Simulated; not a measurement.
The numbers below are computed, except where a source is named.
Trend from O4+ to Po4+: ionisation energy by Delta-SCF between NIST ground configurations, and size. Level of theory: scalar-relativistic Kohn-Sham, PBEsol, spin-polarised, spherical densities, finite nucleus; open shells are filled with parallel spins first (spin-orbit coupling, left out, can overturn this in heavy ions); Fermi nuclear charge, rms radius of each element as measured or else 0.836 A^(1/3) + 0.57 fm (a radial shooting solver on a logarithmic mesh with Libxc functionals).

species  configuration  configuration of the ion  IE (eV)  NIST (eV)       kind  outermost  <r> outermost (bohr)
O4+           [He] 2s2                  [He] 2s1   112.23     113.90       exp.         2s                 0.932
S4+           [Ne] 3s2                  [Ne] 3s1   72.310     72.595       exp.         3s                  1.47
Se4+     [Ar] 3d10 4s2             [Ar] 3d10 4s1   67.982       68.3  semi-emp.         4s                  1.59
Te4+     [Kr] 4d10 5s2             [Kr] 4d10 5s1   58.739         59       exp.         5s                  1.86
Po4+              [Hg]        [Xe] 4f14 5d10 6s1   59.395         57     theory         6s                  1.88

Reference values: NIST Atomic Spectra Database (exp. = measured, semi-emp. = semi-empirical, theory = theoretical value adopted there).

Timing: 10 timed runs behind this took 0.05 to 0.3 s of wall time each (median 0.16 s), on one thread (processor not recorded).
